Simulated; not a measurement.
Results at the PBE0-D4/def2-TZVP geometry: LUMO energy (B3LYP/def2-TZVPP) -2.22 eV; HOMO energy (PBE0/def2-TZVPP) -7.84 eV; HOMO–LUMO gap (PBE0/def2-TZVPP) 5.80 eV.

Problem. Which molecule gave them?
A. `B[C@@H](F)[C@H](O)F`
B. `C=C1[SiH2]CB1F`
C. `F[CH]1[SiH2][Al]1[SH]`
D. `N=C(O)[SiH2][SeH]`

Solution. B. The others give `F[CH]1[SiH2][Al]1[SH]`: -1.81, -6.69, 5.01; `B[C@@H](F)[C@H](O)F`: -1.99, -9.04, 7.30; `N=C(O)[SiH2][SeH]`: -0.97, -7.10, 6.34.

B3LYP here is the variant with VWN-RPA as its local correlation; programs differ in this.

Wall-clock times of runs on species here: PBE0-D4/def2-TZVP relaxation (4 runs), 39 to 96 s each. They ran on 4 threads of Arm Neoverse N1 or Arm Neoverse V1. Shared hosts; development build.
